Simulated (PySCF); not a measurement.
Structure problem from calculated spectra and properties.

Formula: C3H12BSb.

| Quantity | Value |
| --- | --- |
| Rotational structure | rotational constants A, B, C: 2.742, 2.327, 2.325 GHz [PBE0-D3(BJ)/def2-SVP] |
| Dipole | 4.89 D [wB97X-D/def2-SVPD] |
| UV, strongest line | among the 10 lowest singlet transitions: S9 at 8.07 eV (154 nm, f = 0.228) [TDDFT wB97X-D/def2-SVPD] |
| 1H NMR | chemical shifts (computed TMS as zero) by class: 1.33 (3 H), 0.78 (9 H) ppm [GIAO KT2/pcSseg-1 (def2-TZVP on Sb)] |
| NMR, other nuclei | isotropic shieldings of nuclei other than C and H, by class: 141 (1 B) ppm [GIAO KT2/pcSseg-1 (def2-TZVP on Sb)] |
| Triplet | lowest triplet excitation (Tamm–Dancoff): 6.34 eV [TDA wB97X-D/def2-SVPD] |
| 13C NMR | chemical shifts (computed TMS as zero) by class: 5.5 (3 C) ppm [GIAO KT2/pcSseg-1 (def2-TZVP on Sb)] |
| UV, first state | lowest singlet excitation: 6.99 eV (177 nm, f = 0.114 summed over 2 states within 0.01 eV) [TDDFT wB97X-D/def2-SVPD] |

Electronic properties: PySCF, gas phase, density fitting. Levels stand in brackets. Isolated species at its PBE0-D3(BJ)/def2-SVP geometry, gas phase. Atoms past krypton carry effective core potentials; spin–orbit coupling is left out. Each NMR value is the plain mean over a class of atoms that symmetry, rotation or inversion makes alike.

Q: What is the compound? Reason from the data.

A: 3 carbons fall into 1 class: carbon bonded to Sb and 3 H (5.5 ppm, 3 C). Hydrogen classes from least to most shielded: 3 H on a boron bonded to Sb and 3 H (1.33 ppm), 9 H on 3 like atoms (carbon bonded to Sb and 3 H) (0.78 ppm). The other shieldings belong to: 141 ppm, boron bonded to Sb and 3 H. By its constants the optimised geometry is a nearly prolate symmetric top. Structure: `[H][B]([H])([H])<-[Sb]([CH3])([CH3])[CH3]` (B(SbMe3)H3). The assignments are read from this structure; whether some other isomer fits the data as well wasn't checked. NMR values of atoms bound to Sb lack the spin–orbit term that these neighbours bring.

Wall time of the runs with 17 atoms in the input: KT2/pcSseg-1 Sb:def2-TZVP NMR shielding, 36 s; TDDFT wB97X-D/def2-SVPD, 60 s; PBE0-D3(BJ)/def2-SVP geometry optimisation, 78 s. They ran on one thread of Arm Neoverse V1. This isn't a like-for-like benchmark. The hosts were shared with other jobs, which can slow a run.
